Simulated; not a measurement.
Reactions of `C=C[Si](N)(O)F`.

Computed with an electronic-structure code on PBE0-D4/def2-TZVP structures; ΔE is electronic, products minus reactants. CCSD(T)/CBS is the MP2 limit (def2-TZVPP, def2-QZVPP) plus CCSD(T) − MP2 in def2-TZVPP, frozen cores. This one scheme is used for every species, atoms too. DFT in def2-TZVPP. B3LYP here is the variant with VWN-RPA as its local correlation; programs differ in this. No spin–orbit coupling; open shells (•) take unrestricted orbitals. Spin–orbit coupling would lower the free atoms: a little for C, F, O, Si. Each species was taken in one conformer, which may not be the lowest.

```tsv
reaction	ωB97X-V (kcal/mol)	B3LYP-D4 (kcal/mol)	HF/CBS(def2) (kcal/mol)
`C=C[Si](N)(O)F` + CH₃OH → `C=C[Si](N)(F)OC` + H₂O	-0.5	-0.9	0.3
`C=C[Si](N)(O)F` + `OB(O)O` → `C=COB(O)O` + `N[SiH](O)F`	15.8	15.8	14.7
`C=C[Si](N)(O)F` + HCl → `C=C[Si](N)(O)Cl` + H–F	12.3	12.4	16.3
`C=C[Si](N)(O)F` + `O[SiH3]` → `C=C[Si](N)(F)O[SiH3]` + H₂O	-4.2	-5.2	-5.3
`C=C[Si](N)(O)F` + SiH₄ → `C=C[Si](N)(O)[SiH3]` + H–F	41.2	40.8	50.0
`C=C[Si](N)(O)F` → 2 C• + F• + 6 H• + N• + O• + Si•	1179.4	1177.1	852.9
`C=C[Si](N)(O)F` + `BS` → `BS[Si](N)(O)F` + `C=C`	-10.8	-11.0	-10.1
`C=C[Si](N)(O)F` + H₂O → `C=C[Si](N)(O)O` + H–F	11.5	11.5	13.4
`C=C[Si](N)(O)F` + NH₃ → `N[Si](N)(O)F` + `C=C`	-16.2	-16.0	-19.6
`C=C[Si](N)(O)F` → `[OH]`• + `C=C[Si](N)F`•	138.2	133.4	105.8
```

**Question.** Give the CCSD(T)/CBS values in the same order. (Estimate.)

**Answer.** The program gave: -1.1, 17.8, 11.5, -5.3, 40.4, 1181.5, -11.2, 11.2, -16.1, 140.9 kcal/mol.

Largest T1 diagnostic: 0.023, for `C=C[Si](N)F`•.

Wall-clock times of runs on species here (2 to 15 atoms): PBE0-D4/def2-TZVPP single point (22 runs), 0.15 to 4.4 s each on 2 to 4 threads, plus one NVIDIA H100 GPU for 5 of the runs; PBE0-D4/def2-TZVP vibrational analysis (16 runs), 0.8 s to 3.8 min each on 2 to 4 threads. They ran on various AMD EPYC and Arm Neoverse processors (where recorded). Some hosts and some GPUs were shared, so the times are rough. The program was a development build.
